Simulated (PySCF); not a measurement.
A side-by-side comparison of computed properties.

First species: C4H11NSi.
SMILES: `C[C@H]1CC[SiH2]N1`

Second species: C4H11NSi.
SMILES: `C1C([SiH2]N)CC1`

Levels: wB97X-D/def2-SVPD for HOMO energy, LUMO energy, HOMO–LUMO gap and static isotropic polarisability; TDDFT wB97X-D/def2-SVPD for lowest singlet excitation; TDA wB97X-D/def2-SVPD for lowest triplet excitation (Tamm–Dancoff); ΔSCF wB97X-D/def2-SVPD for vertical ionisation energy. Geometries: PBE0-D3(BJ)/def2-SVP. Each structure is a single optimised conformer of the isolated species, non-relativistic unless stated; the electronic structure was computed with PySCF and density fitting.

The conformers computed, where there is a choice (atom-mapped SMILES and torsion angles):
- `[NH2:1][SiH2:2][CH:3]1[CH2:4][CH2:5][CH2:6]1`: N1–Si2–C3–C4 -163°, H–N1–Si2–C3 161°, H–N1–Si2–C3 -60°

The conformers of `C[C@H]1CC[SiH2]N1` aren't listed.

Values for the first species:

```
HOMO energy                              : -8.40 eV
LUMO energy                              : 2.20 eV
HOMO–LUMO gap                            : 10.60 eV
Lowest singlet excitation                : 6.08 eV
Lowest triplet excitation (Tamm–Dancoff) : 5.86 eV
Static isotropic polarisability          : 80.7 au
Vertical ionisation energy               : 8.56 eV
```

(1) Estimate the same properties for the second species, and the change in each.

## Answers

(1) 
| property | first | second | second less first |
| --- | --- | --- | --- |
| HOMO energy | -8.40 eV | -9.14 eV | -0.74 eV |
| LUMO energy | 2.20 eV | 2.06 eV | -0.14 eV |
| HOMO–LUMO gap | 10.60 eV | 11.20 eV | +0.60 eV |
| lowest singlet excitation | 6.08 eV | 6.53 eV | +0.45 eV |
| lowest triplet excitation (Tamm–Dancoff) | 5.86 eV | 6.27 eV | +0.41 eV |
| static isotropic polarisability | 80.7 au | 80.3 au | -0.4 au |
| vertical ionisation energy | 8.56 eV | 9.38 eV | +0.82 eV |

On the first: No computed singlet falls in the visible range (750 to 380 nm, 1.65 to 3.26 eV); S1 lies 2.82 eV above its blue end. The principal polarisabilities are 71.1, 78.8 and 92.4 au; their mean is the isotropic value.

On the second: The polarisability is 11.90 Å³ as a volume (1 au = 0.148185 Å³), or 1.43 au for each of the 56 electrons. The principal polarisabilities are 72.4, 79.3 and 89.2 au; their mean is the isotropic value.

Timing: of two timed runs behind this (TDDFT wB97X-D/def2-SVPD; inputs of 17 atoms), the shorter took 69 s of wall time and the longer 2.5 min, on one thread (processor not recorded).
